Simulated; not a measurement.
Values are calculated unless marked as measured or tabulated.
All-electron atom: the curium ion Cm90+ in [He] 2s2 2p2. Code: a radial shooting solver on a logarithmic mesh with Libxc functionals. Model: scalar-relativistic Kohn-Sham, PBE, spin-polarised, spherical densities, finite nucleus; open shells are filled with parallel spins first (spin-orbit coupling, left out, can overturn this in heavy ions); Fermi nuclear charge, rms radius 5.8153 fm.

Normalised radial functions P(r) = r R(r), r in bohr:

| r | 2s up | 2s down | 2p up |
|---|---|---|---|
| 0.0006898 | 1.0823 | 1.0809 | 0.0269 |
| 0.0008291 | 1.2159 | 1.2142 | 0.0361 |
| 0.0009966 | 1.3607 | 1.3588 | 0.0483 |
| 0.001198 | 1.5159 | 1.5138 | 0.0645 |
| 0.001452 | 1.6869 | 1.6847 | 0.0874 |
| 0.001745 | 1.8565 | 1.8539 | 0.1167 |
| 0.002097 | 2.0266 | 2.0238 | 0.1558 |
| 0.002521 | 2.1904 | 2.1873 | 0.2075 |
| 0.00303 | 2.3381 | 2.3348 | 0.2758 |
| 0.003672 | 2.4612 | 2.4576 | 0.3699 |
| 0.004413 | 2.5318 | 2.5281 | 0.4882 |
| 0.005305 | 2.5353 | 2.5314 | 0.6410 |
| 0.006377 | 2.4471 | 2.4433 | 0.8362 |
| 0.007665 | 2.2408 | 2.2370 | 1.0816 |
| 0.009287 | 1.8709 | 1.8674 | 1.3991 |
| 0.01116 | 1.3462 | 1.3431 | 1.7664 |
| 0.01342 | 0.6445 | 0.6422 | 2.1941 |
| 0.01613 | -0.2237 | -0.2250 | 2.6712 |
| 0.01954 | -1.2642 | -1.2641 | 3.1952 |
| 0.02349 | -2.3108 | -2.3091 | 3.6789 |
| 0.02824 | -3.2896 | -3.2863 | 4.0842 |
| 0.03394 | -4.0605 | -4.0563 | 4.3382 |
| 0.0408 | -4.4847 | -4.4809 | 4.3684 |
| 0.04943 | -4.4560 | -4.4538 | 4.1073 |
| 0.05942 | -3.9714 | -3.9717 | 3.5753 |
| 0.07142 | -3.1482 | -3.1512 | 2.8328 |
| 0.08585 | -2.1847 | -2.1894 | 2.0046 |
| 0.1032 | -1.2991 | -1.3038 | 1.2383 |
| 0.125 | -0.6218 | -0.6252 | 0.6289 |
| 0.1503 | -0.2459 | -0.2477 | 0.2683 |
| 0.1807 | -0.0750 | -0.0758 | 0.0902 |

2s up: eigenvalue -35064 eV, 1 radial node at r = 0.0154 bohr, <r> = 0.0523 bohr, 90 % of the charge inside 0.0816 bohr. 2s down: eigenvalue -34964 eV, 1 radial node at r = 0.0154 bohr, <r> = 0.0523 bohr, 90 % of the charge inside 0.0817 bohr. 2p up: eigenvalue -30724 eV, 0 radial nodes, <r> = 0.0488 bohr, 90 % of the charge inside 0.0794 bohr.

Run time: the run behind this needed 0.06 s of wall time on one thread (processor not recorded).
